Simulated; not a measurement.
Reactions of C$_{2}$H$_{5}$ClGeO, SMILES `O=C[CH](Cl)[GeH3]`.

Calculated with an electronic-structure code (gas phase, PBE0-D4/def2-TZVP geometries, no zero-point term in ΔE). CCSD(T)/CBS is the MP2 limit (def2-TZVPP, def2-QZVPP) plus CCSD(T) − MP2 in def2-TZVPP, frozen cores. This one scheme is used for every species. Functionals use def2-TZVPP. B3LYP here is the variant with VWN-RPA as its local correlation; programs differ in this. For Br, Ge, Se outer-core shells are correlated without core-valence functions, which leaves a few kJ/mol of doubt a bond. Scalar relativity is left out up to krypton. One conformer a species, not always the lowest.

```tsv
reaction	CCSD(T)/CBS(def2) (eV)
`O=C[CH](Cl)[GeH3]` + `O[SiH3]` → `O=CC(Cl)O[SiH3]` + GeH₄	0.60
`O=C[CH](Cl)[GeH3]` + HBr → `Cl[CH]([GeH3])Br` + `C=O`	0.57
`O=C[CH](Cl)[GeH3]` + H₂ → `O=CCCl` + GeH₄	-0.34
`O=C[CH](Cl)[GeH3]` → `O=CCCl` + `[GeH2]`	1.62
`O=C[CH](Cl)[GeH3]` + H₂ → `Cl[CH2][GeH3]` + `C=O`	?
`O=C[CH](Cl)[GeH3]` + `CC(O)=S` → `CC(=S)[O][GeH3]` + `O=CCCl`	-0.11
`O=C[CH](Cl)[GeH3]` + `NBS` → `NB[S][GeH3]` + `O=CCCl`	?
`O=C[CH](Cl)[GeH3]` + `BC(=C)O` → `BC(=C)[O][GeH3]` + `O=CCCl`	?
`O=C[CH](Cl)[GeH3]` + `[GeH3][SeH]` → `[GeH3][Se][GeH3]` + `O=CCCl`	-0.80
`O=C[CH](Cl)[GeH3]` + `C=CC` → `C/C=[CH]/[GeH3]` + `O=CCCl`	-0.04
```

Q: Fill in the missing values. (An estimate is asked.)

A: the program gave: `O=C[CH](Cl)[GeH3]` + H₂ → `Cl[CH2][GeH3]` + `C=O`: -0.27 eV; `O=C[CH](Cl)[GeH3]` + `NBS` → `NB[S][GeH3]` + `O=CCCl`: -0.60 eV; `O=C[CH](Cl)[GeH3]` + `BC(=C)O` → `BC(=C)[O][GeH3]` + `O=CCCl`: -0.32 eV.

Largest T1 diagnostic: 0.017, for `CC(O)=S`.

Wall times of runs on species here (2 to 12 atoms): PBE0-D4/def2-TZVPP single point (21 runs), 0.05 to 17 s each; PBE0-D4/def2-TZVP relaxation (21 runs), 0.15 s to 2.3 min each; MP2/def2-QZVPP single point (16 runs), 4.3 to 74 s each; PBE0-D4/def2-TZVP vibrational analysis (20 runs), 0.15 s to 6.5 min each. They ran on 2 to 4 threads of various AMD EPYC, Arm Neoverse and Intel Xeon processors (where recorded). Some hosts were shared with other jobs. The program was a development build.
